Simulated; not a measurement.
Initial-state core-level shifts of neutral tennessine when its valence configuration changes from [Rn] 5f14 6d10 7s2 7p5. All-electron calculation, Dirac Kohn-Sham, BLYP, spin-unpolarised, spherical densities, finite nucleus; open shells are shared between the two j in proportion to 2j + 1; Fermi nuclear charge, rms radius 6.13 fm (estimated from 0.836 A^(1/3) + 0.57 fm). Program: a radial shooting solver on a logarithmic mesh with Libxc functionals. Shifts are changes of the shell-averaged eigenvalues in eV (positive: less bound); the change of the density at the nucleus, which sets a Mossbauer isomer shift, is in e/bohr^3, on a base of 5.553e+07.

valence	2s	3d	4d	5s	density at nucleus
5f13 6d10 7s2 7p6	-15.559	-16.679	-15.913	-14.895	+3127
5f13.5 6d10 7s1.5 7p6	-8.785	-9.338	-8.968	-8.468	-581
5f14 6d9 7s2 7p6	-4.891	-4.860	-4.773	-4.696	+1172
5f14 6d10 7s1 7p6	-2.101	-2.097	-2.104	-2.100	-4144
5f14 6d9.5 7s1.5 7p6	-3.487	-3.470	-3.431	-3.391	-1522
5f14 6d10 7s1.5 7p5.5	-1.059	-1.057	-1.061	-1.059	-2044
5f14 6d9.5 7s2 7p5.5	-2.441	-2.426	-2.384	-2.347	+579

Timing: 8 timed runs behind this took 0.17 s of wall time each, on one thread (processor not recorded).
